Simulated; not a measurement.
Job for the program: U-CCSD(T)/cc-pVDZ on CH8BN (SMILES BC.N), a point of a bond scan (R = 2.515 Å).

Input:
```yaml
crystal:
  periodic: [false, false, false]
  atoms:
    - {symbol: B, position_ang: [0.47150105, 0.47186612, 0.26880009]}
    - {symbol: H, position_ang: [0.88695930, 0.39080059, 1.40556009]}
    - {symbol: H, position_ang: [1.20451910, 1.12622213, -0.44246864]}
    - {symbol: C, position_ang: [-1.08881361, 0.84426994, 0.14887803]}
    - {symbol: H, position_ang: [-1.48983510, 3.17419257, 1.00715852]}
    - {symbol: H, position_ang: [-1.74158437, 0.18676429, 0.73783852]}
    - {symbol: H, position_ang: [-1.46303696, 0.83183889, -0.88315887]}
    - {symbol: N, position_ang: [0.64445688, -1.08099754, -0.31944053]}
    - {symbol: H, position_ang: [0.08363472, -1.73594389, 0.21942665]}
    - {symbol: H, position_ang: [1.61403365, -1.37922830, -0.27151201]}
    - {symbol: H, position_ang: [0.34282354, -1.13570092, -1.28891406]}
basis:
  gaussian:
    orbitals: cc-pVDZ
correlation: {method: ccsd_t, electrons: outside_noble_gas}
scf: {omitted_lower_state_checks: [cluster_reference]}
magnetization: {spin_polarized: true, initial_magnetization: 0}
```

Output:

```
WARN dft: RAYON_NUM_THREADS=1 ignored (pool sized by the plan → 1); use --threads N
Functional definition: HF
these checks for a lower state are left out or cut short: cluster_reference
integrals: 0.11 GiB planned
740 factors; integrals over basis functions are off by at most 1.2e-3 eV
mean field: 0.22 GiB planned
mean field evaluation 1: about -3300.6419 eV, gradient 2.4e1 eV
mean field evaluation 2: about -3300.7618 eV, gradient 2.4e1 eV
mean field evaluation 4: about -3305.0292 eV, gradient 2.6e0 eV
mean field evaluation 8: about -3305.1250 eV, gradient 9.5e-4 eV
mean field evaluation 16: about -3307.1376 eV, gradient 4.1e-1 eV
mean field evaluation 32: about -3307.1398 eV, gradient 4.4e-3 eV
mean field evaluation 64: about -3307.1397 eV, gradient 1.2e-1 eV
mean field -3307.13980979 eV, -121.5351463499 hartree, gradient 1.4e-6 eV, S^2 0.922087; 6 other end points of the search recorded, 0 dependent functions left out
3 core orbitals not correlated
reference -3307.13980979 eV, -121.5351463499 hartree; 10, 10 occupied and 69, 69 virtual orbitals, 740 factors
second order -11.11708201 eV of doubles, -0.00000000 eV of singles
coupled cluster: 0.40 GiB planned
cycle   1  -12.06506738 eV  change   -9.5e-1 eV  update   7.1e-2
cycle   2  -12.42975515 eV  change   -3.6e-1 eV  update   2.6e-2
cycle   3  -12.47868783 eV  change   -4.9e-2 eV  update   1.5e-2
cycle   4  -12.48607291 eV  change   -7.4e-3 eV  update   1.1e-2
cycle   5  -12.49788442 eV  change   -1.2e-2 eV  update   9.4e-3
cycle   6  -12.51602221 eV  change   -1.8e-2 eV  update   7.8e-3
cycle   7  -12.54402010 eV  change   -2.8e-2 eV  update   5.6e-3
cycle   8  -12.55493600 eV  change   -1.1e-2 eV  update   2.4e-3
cycle   9  -12.55703781 eV  change   -2.1e-3 eV  update   8.7e-4
cycle  10  -12.55763545 eV  change   -6.0e-4 eV  update   3.6e-4
cycle  11  -12.55787812 eV  change   -2.4e-4 eV  update   1.7e-4
cycle  12  -12.55779384 eV  change    8.4e-5 eV  update   7.1e-5
cycle  13  -12.55776247 eV  change    3.1e-5 eV  update   3.3e-5
cycle  14  -12.55774540 eV  change    1.7e-5 eV  update   1.6e-5
coupled cluster: 0.40 GiB planned
perturbative correction -0.36293157 eV, -0.0133374892 hartree
Total energy: -3320.06048676 eV, -122.0099724707 hartree
Checks for a lower state left out: cluster_reference
```

The run converged. Its determinant has ⟨S²⟩ = 0.92, a mixture of spin states.

Cost: about 20 core-seconds (a rough figure).
